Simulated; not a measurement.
One start relaxed at several levels (unnamed code in def2-SVP; PBE unrestricted, r2SCAN unrestricted, PBE0 unrestricted): Si(Me)3(Vi), multiplicity 1.

```xyz
18

C      2.1916    -0.8766     1.1107
C      1.6009     0.1728     0.6246
Si    -0.2129     0.1644    -0.1370
C     -0.6075     1.9369    -0.7101
C     -1.4369    -0.4277     1.2258
C     -0.2747    -1.0238    -1.6021
H      3.1816    -0.7938     1.4992
H      1.7091    -1.8265     1.1051
H      2.0955     1.1309     0.6051
H     -1.6435     1.9750    -1.1034
H      0.0236     2.2640    -1.5103
H     -0.6380     2.6793     0.1228
H     -1.4353     0.2567     2.0487
H     -2.4689    -0.4156     0.8694
H     -1.1913    -1.4122     1.5970
H      0.3882    -0.7242    -2.3882
H     -0.0143    -2.0154    -1.3122
H     -1.2674    -1.0642    -2.0451
```
Charge 0, spin multiplicity 1.

The start has about Cs symmetry, which a relaxation tends to keep; saddle points are then followed down their imaginary modes, and whether a run stops on one can hang on numerical noise. Bonds are judged by distance (1.2 times the sum of covalent radii, 1.32 for bridging hydrogen, 1.5 where pieces are held stiffly; atoms across a flat four-ring of two O, N, S or halogen bridges, and doubly bridged s-block atoms, are not joined).

```
level         first stationary point  lowering from it (kcal/mol)          final structure  point group  C–C bonds (Å)  C–Si bonds (Å)   C–H bonds (Å)  lowest mode (cm⁻¹)  rough cost (core-s, shared machine)
------  ----------------------------  ---------------------------  -----------------------  -----------  -------------  --------------  --------------  ------------------  -----------------------------------
PBE     first-order saddle, 71i cm⁻¹                          1.1  same bonds, tetrahedral           Cs          1.349  1.890 to 1.898  1.105 to 1.110                  71                                 1000
r2SCAN  first-order saddle, 69i cm⁻¹                          1.3  same bonds, tetrahedral           Cs          1.343  1.880 to 1.886  1.098 to 1.103                  77                                 2000
PBE0                         minimum                          0.0  same bonds, tetrahedral           Cs              ?               ?               ?                  73                                 1000
```

**Question.** Estimate the withheld PBE0 entries.

**Answer.** 
- PBE0, C–C bonds (Å): 1.338
- PBE0, C–Si bonds (Å): 1.881 to 1.886
- PBE0, C–H bonds (Å): 1.096 to 1.102

No other multiplicity that converged ends lower. At the end point <S²> = 0.00.
